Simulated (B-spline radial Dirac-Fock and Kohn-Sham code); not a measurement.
Scattering functions of Am⁴⁷⁺

System: americium as Am⁴⁷⁺, 1s2 2s2 2p6 3s2 3p6 3d10 4s2 4p6 4d10 4f2.

The computed values come from an atomic code on a B-spline grid: relativistic Hartree-Fock (Dirac-Fock) wave functions, averaged over the configuration. f₀ is the Fourier transform of the spherical electron density, S the Waller-Hartree incoherent function, and s = sin θ/λ. The electron scattering factor follows from the Mott-Bethe formula f_e = 0.023934 Å⁻¹·(Z − f₀)/s².

```tsv
s (Å⁻¹)	f₀	S	f_e (Å)
0	48.000	0.000	–
0.05	47.954	0.036	450.401
0.1	47.816	0.145	112.930
0.15	47.588	0.324	50.434
0.2	47.270	0.571	28.559
0.25	46.868	0.884	18.432
0.3	46.382	1.257	12.929
0.35	45.819	1.686	9.609
0.4	45.182	2.166	7.452
0.45	44.477	2.692	5.971
0.5	43.709	3.257	4.910
0.6	42.011	4.482	3.523
0.7	40.139	5.796	2.680
0.8	38.147	7.157	2.126
0.9	36.088	8.533	1.741
1	34.012	9.895	1.460
1.1	31.963	11.228	1.247
1.2	29.980	12.522	1.081
1.4	26.326	14.973	0.839
1.6	23.207	17.252	0.671
1.8	20.665	19.375	0.549
2	18.656	21.353	0.457
2.5	15.317	25.648	0.305
3	13.140	29.003	0.218
3.5	11.252	31.585	0.164
4	9.499	33.640	0.128
5	6.820	36.790	0.084
6	5.382	39.129	0.060
```

f₀ starts at the number of electrons, 48, and has fallen to half at s ≈ 1.55 Å⁻¹. The sum of ⟨r²⟩ over the electrons is 2.504 bohr². For an ion f_e diverges as s goes to zero, because of the net charge.
